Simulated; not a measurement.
An input meant for the cluster AlO₃H₃⁺ (charge 1, doublet).

```yaml
crystal:
  periodic: [false, false, false]
  atoms:
    - {symbol: Al, position_ang: [0.000501, 0.000506, -0.000400]}
    - {symbol: O, position_ang: [1.046303, -1.128064, 0.695814]}
    - {symbol: O, position_ang: [-0.498544, 1.348457, 0.886109]}
    - {symbol: O, position_ang: [-0.545590, -0.218913, -1.583370]}
    - {symbol: H, position_ang: [-1.090329, 2.009531, 0.531690]}
    - {symbol: H, position_ang: [1.376967, -1.043370, 1.588198]}
    - {symbol: H, position_ang: [-0.289308, -0.968138, -2.118051]}
basis:
  gaussian: {orbitals: aug-cc-pVDZ}
total_charge: 1
magnetization: {spin_polarized: true, initial_magnetization: 1}
hamiltonian: {xc: {name: HF}}
correlation: {method: mp2, frozen_orbitals: {Al: 0}}
scf: {omitted_lower_state_checks: [starts]}
```

```sh
$ dft run in.yaml --threads 4 --pin off --events-out ev --progress --plain --max-ram 3916MiB
```

Output, abridged:

```
Functional definition: HF
Error: "frozen_orbitals" has no count for O
```

In this input frozen orbitals are typed for one element alone, and the program wants a count for each (the count typed has to fit that element's core, too). The input was rejected before any iteration.

The calculation behind this (7 atoms in its input) lasted 0.05 s of wall time on 4 threads of Arm Neoverse V2. The host was shared, so the time is rough. The program was a development build.
